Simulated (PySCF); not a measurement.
## A survey of ³³S NMR shifts

Computed data (PySCF 2.14.0 with density-fitted response routines): GFN2-xTB geometry, shielding tensors at PBE0/pcSseg-1 (GIAO). No relativistic terms, no solvent, single conformer, equivalent nuclei averaged.

Shieldings were converted by a linear fit to measured shifts: ³³S (scatter 33.3 ppm rms vs sulfate, solution or neat liquid). Occasional misses reach two or three times the rms, and more in compound classes unlike the fitted ones.

(1) Give the ³³S shifts of `C[P@H](=S)CC(F)(F)F`, `CSc1ccc2snnc2c1`.

(2) Order these by ³³S shift, lowest first.
A. C=C[Si]1(SCC(C)=O)CC1
B. CC(=O)CSC1=C(F)C1
C. FC(F)OC1SCCCS1
D. C#C[SiH2]S

Answers

(1) 
| compound | environment | δ (ppm) |
| --- | --- | --- |
| C[P@H](=S)CC(F)(F)F | sulfur bonded to P | -561 |
| [CH3:1][S:2][c:3]1[cH:4][cH:5][c:6]2[s:7][n:8][n:9][c:10]2[cH:11]1 | S7: aromatic ring sulfur | 152 |
| [CH3:1][S:2][c:3]1[cH:4][cH:5][c:6]2[s:7][n:8][n:9][c:10]2[cH:11]1 | S2: sulfide sulfur | -295 |

(2) D (-534 ppm, sulfur bonded to Si, H), A (-398 ppm, sulfur bonded to C, Si), B (-280 ppm, sulfide sulfur), C (-231 ppm, sulfide sulfur).

Timing: 6 timed runs behind this (PBE0/pcSseg-1 NMR shielding; inputs of 8 to 22 atoms) took 6 s to 3.3 min of wall time each (median 38 s), on one thread of various Arm Neoverse and Intel Xeon processors (where recorded). Some hosts were shared with other jobs, which can slow a run.
